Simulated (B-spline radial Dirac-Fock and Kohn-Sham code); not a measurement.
# Magnetic form factor of the 3d shell of Hs⁸⁹⁺

System: hassium as Hs⁸⁹⁺, [Ar] 3d1 (predicted ground configuration).

The computed values come from a B-spline atomic structure program: Dirac-Fock densities. ⟨j_K⟩ is the integral of the 3d radial density with the spherical Bessel function j_K(4πsr), s = sin θ/λ.

```csv
s (Å⁻¹),⟨j0⟩,⟨j2⟩,⟨j4⟩
0,1.0000,0.0000,0.0000
0.06,0.9997,0.0001,0.0000
0.07,0.9995,0.0002,0.0000
0.09,0.9992,0.0003,0.0000
0.11,0.9989,0.0005,0.0000
0.14,0.9982,0.0007,0.0000
0.17,0.9973,0.0011,0.0000
0.21,0.9959,0.0016,0.0000
0.26,0.9937,0.0025,0.0000
0.32,0.9905,0.0038,0.0000
0.4,0.9852,0.0059,0.0000
0.49,0.9779,0.0088,0.0000
0.6,0.9670,0.0131,0.0001
0.75,0.9490,0.0202,0.0002
0.92,0.9242,0.0298,0.0004
1.14,0.8860,0.0444,0.0009
1.41,0.8310,0.0650,0.0019
```

Radial moments of the shell: ⟨r²⟩ = 0.01263, ⟨r⁴⟩ = 0.0002657, ⟨r⁶⟩ = 8.381e-06 in powers of bohr.
